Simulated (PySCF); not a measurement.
**Rf⁹³⁺: ionisation energy**

Rf⁹³⁺ [Ne] 3s1 [3s1/2^1, M_J = 1/2] → Rf⁹⁴⁺ [Ne], as a difference of total energies. Computed with PySCF 2.14 in an uncontracted even-tempered set (17 s from 44 bohr⁻², ratio 2.4; 15 p from 58 bohr⁻², ratio 2.4; 4 d from 180 bohr⁻², ratio 2.6; 4 f from 270 bohr⁻², ratio 2.6), with the two-component X2C-1e Hamiltonian. Correlated levels: 1s2 frozen; the 50 highest virtual spinors dropped. "Screened" scales the spin-orbit matrix elements by Boettger's factors to mimic the two-electron term; Breit and QED terms are absent.

```csv
method,ionisation energy (eV)
GHF (spin-free),16698.9
GMP2 (spin-free),16699.9
GHF (screened spin-orbit),16692.6
GMP2 (screened spin-orbit),16693.6
```

Breit and QED terms and the two-electron picture change are absent.

For comparison: 16700 ± 400 eV (theoretical estimate listed by NIST; NIST Atomic Spectra Database, ionization energies).
